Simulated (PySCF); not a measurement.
Ranking problems on computed properties.

Each SMILES stands for a single optimised conformer of the isolated species, non-relativistic unless stated. Electronic properties by PySCF.

Dipoles, sizes and rotational constants follow the conformer. The torsions of the flexible species, by atom-mapped SMILES:
- `[CH2:1]=[C:2]=[C:3][CH2:4][C:5](=[CH2:6])[CH3:7]`: C3–C4–C5–C6 -114°
- `[CH:1]#[C:2][C@@H:3]([SiH3:4])[C@@H:5]([CH2:6])[CH:7]=[O:8]`: C2–C3–C5–C6 -77°, C3–C5–C7–O8 -121°
- `[O:1]=[C:2]=[C:3]([F:4])[C@@H:5]1[CH:6][C@@H:7]([F:8])[CH2:9]1`: C2–C3–C5–C6 -129°
- `[H]/[N:1]=[CH:2]\[c:3]1[cH:4][cH:5][cH:6][o:7]1`: N1–C2–C3–C4 0°
- `[OH:1][C:2]1=[C:3]([F:4])[CH:5][CH2:6][C:7]([F:8])=[CH:9]1`: H–O1–C2–C3 0°
- `[CH2:1]=[CH:2][C:3]12[CH2:4][C:5]([CH2:6]1)[CH2:7]2`: C1–C2–C3–C4 175°
- `[OH:1][C:2]1=[C:3]([F:4])[CH:5]=[CH:6][C:7]([F:8])[CH2:9]1`: H–O1–C2–C3 180°
- `[CH:1]#[C:2][C:3]([SiH3:4])[C@H:5]([CH3:6])[CH:7]=[O:8]`: C2–C3–C5–C6 34°, C3–C5–C7–O8 -92°
- `[CH2:1]=[C:2][C:3](=[CH2:4])[CH:5]1[CH2:6][CH2:7]1`: C2–C3–C5–C6 -144°
- `[CH:1]#[C:2][C@@H:3]([SiH2:4])[C@@H:5]([CH3:6])[CH:7]=[O:8]`: C2–C3–C5–C6 146°, C3–C5–C7–O8 -134°

Question: Rank by smallest rotational constant, highest first (GFN2-xTB).
A. `O=C=C(F)[C@@H]1[CH][C@@H](F)C1` [radical]
B. `C=CC12C[C](C1)C2` [radical]
C. `C([C]=C=C)C(C)=C` [radical]
D. `[H]/N=C\C1=CC=CO1`
E. `C#C[C@@H]([SiH3])[C@@H]([CH2])C=O` [radical]
F. `OC1=C(F)[CH]CC(F)=C1` [radical]

Answer: B (2.159 GHz), D (1.648 GHz), C (1.218 GHz), E (1.007 GHz), F (0.890 GHz), A (0.778 GHz).

Q: Give the two extremes of that set in cm⁻¹.

A: `O=C=C(F)[C@@H]1[CH][C@@H](F)C1` [doublet state]: 0.0259 cm⁻¹; `C=CC12C[C](C1)C2` [doublet state]: 0.0720 cm⁻¹.

Question: Rank by isotropic g value, lowest first (unrestricted B3LYP/pcH-1, mean-field spin–orbit at GFN2-xTB geometries).
A. `OC1=C(F)[CH]CC(F)=C1` [radical]
B. `C#C[C]([SiH3])[C@H](C)C=O` [radical]
C. `C=[C]C(=C)C1CC1` [radical]
D. `C#C[C@@H]([SiH2])[C@@H](C)C=O` [radical]
E. `OC1=C(F)C=C[C](F)C1` [radical]
F. `C=C=[C]CC(=C)C` [radical]
G. `O=C=C(F)[C@@H]1[CH][C@@H](F)C1` [radical]

Answer: C (2.00240), G (2.00251), F (2.00276), E (2.00313), A (2.00325), B (2.00358), D (2.00666).

Time and hardware: 10 timed runs behind this (inputs of 12 to 17 atoms) took 29 s to 2.1 min of wall time each (median 76 s), on one thread of various Arm Neoverse and Intel Xeon processors (where recorded). Some hosts were shared with other jobs, which can slow a run.
